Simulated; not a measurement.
Species: Pa+. Configuration: [Xe] 4f14 5d10 5f2 6p6 7s2 6d2 (not the ground configuration).

Method: scalar-relativistic Kohn-Sham, LDA (Slater exchange, Perdew-Wang correlation), spin-polarised, spherical densities, finite nucleus; open shells are filled with parallel spins first (spin-orbit coupling, left out, can overturn this in heavy ions); Fermi nuclear charge, rms radius 5.6995 fm; computed with a radial shooting solver on a logarithmic mesh with Libxc functionals.

Energy parts (eV):
total: -739427.51
kinetic: 864358.02
electron-nucleus: -1866292.41
Hartree: 274708.60
exchange-correlation: -12201.72

Orbitals (lengths in bohr, moments of r in powers of bohr; <r^-3> diverges for s and p1/2; r(max) is where P^2 peaks):
orbital  occ.  eigenvalue (eV)    r(max)      <r>      <r^2>  <r^-3>
1s up       1        -112820.9  0.008298  0.01389  0.0002705       -
1s down     1        -112820.9  0.008298  0.01389  0.0002705       -
2s up       1        -21023.18   0.04917  0.05831   0.004045       -
2s down     1        -21023.14   0.04917  0.05831   0.004045       -
2p up       3        -17553.28   0.04185  0.05414   0.003593   45310
2p down     3        -17553.24   0.04185  0.05414   0.003593   45310
3s up       1        -5299.055    0.1391   0.1504    0.02591       -
3s down     1        -5298.862    0.1391   0.1504    0.02591       -
3p up       3        -4332.550    0.1415   0.1543    0.02765   10940
3p down     3        -4332.352    0.1415   0.1543    0.02765   10940
3d up       5        -3475.277    0.1155   0.1403    0.02300    1229
3d down     5        -3475.105    0.1155   0.1403    0.02300    1229
4s up       1        -1350.702    0.3098   0.3262     0.1200       -
4s down     1        -1350.534    0.3098   0.3262     0.1200       -
4p up       3        -1034.564    0.3306   0.3509     0.1397    2860
4p down     3        -1034.407    0.3306   0.3509     0.1397    2860
4d up       5        -710.4132    0.3338   0.3644     0.1528   292.0
4d down     5        -710.2401    0.3338   0.3644     0.1528   292.0
4f up       7        -364.8138    0.2904   0.3623     0.1539   64.77
4f down     7        -364.5841    0.2904   0.3622     0.1538   64.78
5s up       1        -309.8880    0.6460   0.6819     0.5196       -
5s down     1        -309.1560    0.6457   0.6813     0.5187       -
5p up       3        -212.4820    0.7177   0.7675     0.6608   669.3
5p down     3        -211.5595    0.7171   0.7665     0.6592   671.7
5d up       5        -108.5867    0.8151   0.9038     0.9270   55.23
5d down     5        -107.4292    0.8140   0.9019     0.9231   55.55
5f up       2         -16.1365     1.087    1.409      2.389   5.528
5f down     0         -14.6160     1.082    1.409      2.397   5.587
6p up       3         -34.8073     1.616    1.786      3.572   119.8
6p down     3         -33.1579     1.614    1.789      3.590   119.5
6d up       2         -11.5143     2.212    2.624      7.869   5.958
6d down     0         -10.1960     2.235    2.706      8.424   5.563
7s up       1         -11.3697     3.152    3.482      13.52       -
7s down     1         -10.5308     3.219    3.589      14.37       -

The highest occupied level is 7s down at -10.531 eV. The configuration is held as typed, so some empty levels lie below it. Spin moment in Bohr magnetons: 4.

Cost: the calculation behind this took 0.45 s (wall time) on one thread (processor not recorded).
